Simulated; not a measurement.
The same ligand exchange along the group B, Al, Ga, In.

Calculated with an electronic-structure code (gas phase, PBE0-D4/def2-TZVP geometries, no zero-point term in ΔE). CCSD(T)/CBS is the MP2 limit (def2-TZVPP, def2-QZVPP) plus CCSD(T) − MP2 in def2-TZVPP, frozen cores. This one scheme is used for every species. DFT in def2-TZVPP. B3LYP here is the variant with VWN-RPA as its local correlation; programs differ in this. def2 core potentials past Kr. For Ga, In outer-core shells are correlated without core-valence functions, which leaves a few kJ/mol of doubt a bond. Scalar relativity is left out up to krypton. One conformer a species, not always the lowest. Close contacts that the SMILES don't draw, and that count in the energies: Ga···O 2.20 Å in `O[Si](O)(O)[O][GaH2]`; In···O 2.42 Å in `O[Si](O)(O)[O][InH2]`.

```
                                                          reaction  ωB97M-V (kcal/mol)  HF/CBS(def2) (kcal/mol)  B3LYP-D4 (kcal/mol)
               `BO[Si](O)(O)O` + ethanol → `CCO[Si](O)(O)O` + `BO`                -4.0                     -1.9                 -4.0
`O[Si](O)(O)[O][AlH2]` + ethanol → `CCO[Si](O)(O)O` + `[OH][AlH2]`                 4.2                      7.2                  4.3
`O[Si](O)(O)[O][GaH2]` + ethanol → `CCO[Si](O)(O)O` + `[OH][GaH2]`                 6.0                      4.3                  4.0
`O[Si](O)(O)[O][InH2]` + ethanol → `CCO[Si](O)(O)O` + `[OH][InH2]`                 9.6                      8.6                  7.2
```

(1) Give the CCSD(T)/CBS values in the same order. (Estimate.)

Largest T1 diagnostic: 0.017, for `[OH][InH2]`.

Results:

(1) Computed: -3.7, 4.6, 6.0, 10.5 kcal/mol.

Wall-clock times of runs on species here (5 to 15 atoms): PBE0-D4/def2-TZVPP single point (10 runs), 0.65 to 14 s each on 2 to 4 threads, plus one NVIDIA H100 GPU for 2 of the runs; PBE0-D4/def2-TZVP vibrational analysis (9 runs), 13 s to 6 min each on 2 to 4 threads, plus one NVIDIA H100 GPU for one of the runs. They ran on various AMD EPYC and Arm Neoverse processors (where recorded). Some hosts and some GPUs were shared with other jobs. The program was a development build.
